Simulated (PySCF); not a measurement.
Spinor energies of Cf(85+) (californium, charge +85)

Start: [Ne] 3s2 3p1; 3p3/2 filled at m_j = +3/2. Calculated with PySCF 2.14 in an even-tempered Gaussian basis (17 s from 37 bohr⁻², ratio 2.4; 15 p from 48 bohr⁻², ratio 2.4; 4 d from 160 bohr⁻², ratio 2.6; 4 f from 230 bohr⁻², ratio 2.6): generalised Hartree-Fock with the X2C-1e Hamiltonian and a Gaussian nucleus; one run each with spin-orbit coupling (SO) screened by Boettger's factors, then bare. This is a chosen level, not necessarily the ground level.

```csv
spinor shell,electrons,"ε, screened SO (eV)","ε, bare SO (eV)",weight of nominal j (bare SO),"rms radius, bare SO (bohr)"
1s1/2,2,-144541.7,-144537.5,1.000,0.0138
2s1/2,2,-34525.4,-34524.5,1.000,0.0554
2p1/2,2,-33716.7,-33834.9,1.000,0.0459
3s1/2,2,-13933.2,-13933.1,1.000,0.134
3p3/2,1,-12206.0,-12198.8,1.000,0.142
```

Task: Where does 2p3/2 lie, and what is the 2p spin-orbit splitting (bare SO)?

Result: At -28308.5 eV, 5526.5 eV above 2p1/2.

```
   quantity   screened SO       bare SO
E (hartree)  -22582.18311  -22587.00564
        M_J           3/2           3/2
       ⟨J²⟩         3.750         3.750
       ⟨L²⟩         2.122         2.128
       ⟨S²⟩         0.872         0.878
```

Each row is a mean over spinors that exchange with the open shell spreads, by up to 40.500 eV (3s1/2).

Breit and QED terms are absent; they matter most for the inner s and p1/2 levels.

Densities and radii are taken from the X2C orbitals without a picture-change correction, which distorts them close to the nucleus.
